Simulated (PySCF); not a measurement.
PySCF input:

```python
from pyscf import gto, scf, dft

mol = gto.M(
    atom='''
    B    -0.00000000   -0.00000000   -0.73134743
    O     0.00000000    0.00000000    0.45709214
    ''',
    basis='def2-tzvpd',
    charge=1,
    spin=0,
    verbose=4,
)

mf = dft.RKS(mol, xc='pw6b95').density_fit(auxbasis='def2-universal-jkfit')
mf.grids.level = 3
mf.conv_tol = 1e-9
mf.max_cycle = 100
mf.max_memory = 1500
mf.kernel()
if not mf.converged:
    mf = mf.newton()
    mf.kernel(mf.make_rdm1())
mf.analyze()
```

Question: What final total energy does it print?

Answer: -99.70099 Eh (PW6B95/def2-TZVPD).
